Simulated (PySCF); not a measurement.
Input for PySCF:
```python
from pyscf import gto, scf, dft

mol = gto.M(
    atom='''
N     0.02634660   -0.00099173    0.29394606
O     0.01046225    1.10203615   -0.12685565
O    -0.03351552   -1.10116839   -0.13034716
''',
    basis='6-311+g(2d,p)',
    spin=1,
    verbose=4,
)

mf = dft.UKS(mol)
mf.xc = 'm062x'
mf = mf.density_fit(auxbasis='def2-universal-jkfit')
mf.kernel()
```

What does this run give for the total energy, dipole moment?


```yaml
total_energy: -205.0571 Eh
dipole_moment: 0.35 D
```

These values belong to the state on which the SCF converged, which isn't shown to be the lowest.
